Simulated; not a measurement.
Species: Sr XXI. Configuration: [He] 2s2 2p5 3s2 3p6 4p1 (not the ground configuration).

Method: Dirac Kohn-Sham, BLYP, spin-unpolarised, spherical densities, finite nucleus; open shells are shared between the two j in proportion to 2j + 1; Fermi nuclear charge, rms radius 4.224 fm; computed with a radial shooting solver on a logarithmic mesh with Libxc functionals.

Energy parts (hartree):
| part | energy |
|---|---|
| total | -2866.58917 |
| kinetic | 2962.34249 |
| electron-nucleus | -6360.10676 |
| Hartree | 606.77734 |
| exchange-correlation | -75.60224 |

Orbitals (lengths in bohr, moments of r in powers of bohr; <r^-3> diverges for s and p1/2):
orbital      occ.  eigenvalue (hartree)  <r^-3>       <r^4>   <1/r>      <r>
1s1/2           2             -620.2087       -  0.00001100   39.00  0.03915
2s1/2           2             -111.6414       -    0.001950   8.930   0.1694
2p1/2     1.66667             -105.1107       -    0.001295   8.882   0.1447
2p3/2     3.33333             -102.5049    1772    0.001414   8.542   0.1487
3s1/2           2             -37.57885       -     0.06668   3.411   0.4319
3p1/2           2             -35.22865       -     0.06219   3.350   0.4173
3p3/2           4             -34.66566   387.4     0.06598   3.267   0.4240
3d3/2           0             -31.00784   62.21     0.04694   3.158   0.3775
3d5/2           0             -30.88301   59.96     0.04778   3.136   0.3796
4s1/2           0             -18.12040       -      0.9391   1.691   0.8574
4p1/2    0.333333             -17.17122       -      0.9729   1.654   0.8589
4p3/2    0.666667             -16.98578   128.1       1.016   1.626   0.8685
4f5/2           0             -14.12990   5.092      0.7133   1.465   0.7797
4f7/2           0             -14.11789   5.053      0.7166   1.462   0.7809
5p1/2           0             -10.30411       -       7.482  0.9881    1.453
5p3/2           0             -10.22042   57.96       7.722  0.9754    1.465

The highest occupied level is 4p3/2 at -462.21 eV. The configuration is held as typed, so some empty levels lie below it. The electron density at the nucleus is 6.142e+04 e/bohr^3.

Time and hardware: the run behind this took 0.09 s of wall time on one thread (processor not recorded).
